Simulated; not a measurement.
Neutral copernicium, 112 electrons, occupied as [Rn] 5f14 6d10 7s2 (a chosen configuration; the ground configuration is not known).

Method: scalar-relativistic Kohn-Sham, AM05, spin-polarised, spherical densities, point nucleus; computed with a radial shooting solver on a logarithmic mesh with Libxc functionals.

Energy parts (eV):
total: -1280272.19
kinetic: 1728425.35
electron-nucleus: -3445820.82
Hartree: 455206.51
exchange-correlation: -18083.23

Orbitals (lengths in bohr, moments of r in powers of bohr; r(max) is where P^2 peaks; r(90%) holds 90 % of the orbital's charge):
orbital  occ.  eigenvalue (eV)      <r^4>    r(max)  r(90%)      <r^2>
1s          2        -193663.9  6.063e-08  0.005192  0.0186  0.0001384
2s          2        -39440.33  7.387e-06   0.03403  0.0648   0.002017
2p          6        -29371.50  9.226e-06   0.03186  0.0685   0.002132
3s          2        -10555.05  0.0002647   0.09880   0.158    0.01318
3p          6        -7876.001  0.0004022    0.1080   0.176    0.01602
3d         10        -6301.950  0.0003249   0.08952   0.167    0.01369
4s          2        -3007.524   0.004957    0.2193   0.327    0.05898
4p          6        -2143.467   0.008232    0.2469   0.371    0.07553
4d         10        -1544.967    0.01002    0.2497   0.392    0.08149
4f         14        -988.7805   0.009110    0.2102   0.384    0.07366
5s          2        -776.3057    0.07161    0.4370   0.634     0.2273
5p          6        -489.0286     0.1341    0.5034   0.742     0.3089
5d         10        -271.2449     0.2308    0.5539   0.853     0.3972
6s          2        -137.6220      1.256    0.8670    1.30     0.9469
5f         14         -72.2923     0.5764    0.6131    1.07     0.5862
6p          6         -61.0966      3.392     1.060    1.66      1.524
7s          2          -9.4497      72.24     2.054    3.58      6.722
6d         10          -8.0213      24.24     1.392    2.69      3.608

The highest occupied level is 6d at -8.021 eV. The density falls to 0.001 e/bohr^3 at r = 4.28 bohr. Summed over all electrons, <r^2> = 77.74 bohr^2, which gives a Langevin (diamagnetic) susceptibility term of -61.6 x 10^-6 cm^3/mol.

Timing: the run behind this needed 0.43 s of wall time on one thread (processor not recorded).
